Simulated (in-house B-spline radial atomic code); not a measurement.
Radial electron density of the meitnerium ion Mt⁴⁺, [Rn] 5f14 (6d3/2)4 (6d5/2)1. Method: Dirac-Hartree-Fock, average of the jj configuration, Fermi nucleus of rms radius 6.01962 fm. Calculated with an all-electron radial atomic-structure program (B-spline basis).

Columns: r (bohr), 4πr²n(r) (electrons per bohr), bar.

```
0.000183    7.596 ##
0.000229    10.45 ##
0.000286    14.13 ###
0.000357    18.82 ####
0.000445    24.75 #####
0.000556     32.3 ######
0.000693    41.59 ########
0.000865    53.06 ###########
 0.00108    66.91 #############
 0.00135    83.29 #################
 0.00168    101.6 ####################
  0.0021    122.1 ########################
 0.00262      143 ############################
 0.00327      163 ################################
 0.00408    179.5 ####################################
 0.00509    189.9 ######################################
 0.00636    192.2 ######################################
 0.00793    186.1 #####################################
  0.0099    174.4 ###################################
  0.0124    163.9 ################################
  0.0154    163.1 ################################
  0.0192    176.9 ###################################
   0.024    200.8 ########################################
    0.03    218.4 ###########################################
  0.0374    214.1 ##########################################
  0.0467    192.2 ######################################
  0.0583    181.3 ####################################
  0.0727    200.3 ########################################
  0.0908      222 ############################################
   0.113    202.8 ########################################
   0.141    160.5 ################################
   0.176    155.4 ###############################
    0.22    172.5 ##################################
   0.275    143.4 ############################
   0.343    88.07 #################
   0.428    67.61 #############
   0.534    68.86 ##############
   0.667     56.6 ###########
   0.832     37.7 #######
    1.04    24.26 #####
     1.3    15.06 ###
    1.62    8.097 ##
    2.02      3.5 #
    2.52    1.149 
    3.14   0.2606 
    3.93  0.03342 
     4.9 0.002177 
    6.11 5.705e-05
```

On this grid the curve has 5 maxima, near 0.00636, 0.03, 0.0908, 0.22, 0.534 bohr.

The 6d5/2 radial function P(r) = rR(r), positive near the nucleus, with its small component Q(r) (sign convention: Q ≈ (P' + κP/r)/2c):

```tsv
r (bohr)	P	Q
0.00509	0.001198	-0.00016
0.00793	0.003907	-0.0005198
0.0124	0.01215	-0.001612
0.0192	0.03381	-0.004488
0.03	0.08353	-0.01119
0.0467	0.1629	-0.02258
0.0727	0.209	-0.03287
0.113	0.07004	-0.02578
0.176	-0.2313	0.00347
0.275	-0.17	0.01865
0.428	0.3463	-0.001239
0.667	0.2342	-0.01164
1.04	-0.5631	0.0003404
1.62	-0.8614	0.006476
2.52	-0.4793	0.003707
3.93	-0.09722	0.0007242
6.11	-0.004564	3.309e-05
```

Time and hardware: the calculation behind this took 1.7 s of wall time on one thread (processor not recorded).
